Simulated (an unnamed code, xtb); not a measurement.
One start, two levels: H6O3Si3 (intended: SMILES O1[SiH2]O[SiH2]O[SiH2]1), bond Si3-H10 stretched by 0.5 A.

```xyz
12

Si     0.2058     1.4386    -0.7841
O      0.0944     1.2436     0.9240
Si    -0.9574    -0.0987     1.1982
O     -0.8490    -1.2990    -0.0393
Si     0.7803    -1.2806    -0.5989
O      1.1117     0.1548    -1.4976
H      0.8830     2.7111    -1.0717
H     -1.1358     1.4961    -1.3891
H     -2.3434     0.3868     1.2693
H     -0.5024    -0.9211     2.9299
H      0.9936    -2.4440    -1.4716
H      1.7191    -1.3874     0.5308
```
Charge 0, spin multiplicity 1.

With GFN2-xTB as run in xtb the first stationary point (minimum) lies 64.2 kcal/mol below the start; the intended bonds are there; point group D3h.

Question: What does PBE0/def2-TZVP, restricted (unnamed code) give from the same start?

Answer: The same connectivity: the first stationary point (minimum) lies 53.2 kcal/mol below the start; the intended bonds are there; point group D3h.
Distances (Å): Si1–O2 1.640, Si1–O6 1.640, Si1–H7 1.480, Si1–H8 1.480, O2–Si3 1.640, Si3–O4 1.640, Si3–H9 1.480, Si3–H10 1.480, O4–Si5 1.640, Si5–O6 1.640, Si5–H11 1.480, Si5–H12 1.480; angles (°): O2–Si1–O6 108.0, O2–Si1–H7 109.4, O2–Si1–H8 109.4, O6–Si1–H7 109.4, O6–Si1–H8 109.4, H7–Si1–H8 111.3, Si1–O2–Si3 132.0, O2–Si3–O4 108.0, O2–Si3–H9 109.4, O2–Si3–H10 109.4, O4–Si3–H9 109.4, O4–Si3–H10 109.4, H9–Si3–H10 111.3, Si3–O4–Si5 132.0 (the first ones only).  Bonds are judged by distance (1.2 times the sum of covalent radii, 1.32 for bridging hydrogen, 1.5 where pieces are held stiffly; atoms across a flat four-ring of two O, N, S or halogen bridges, and doubly bridged s-block atoms, are not joined).
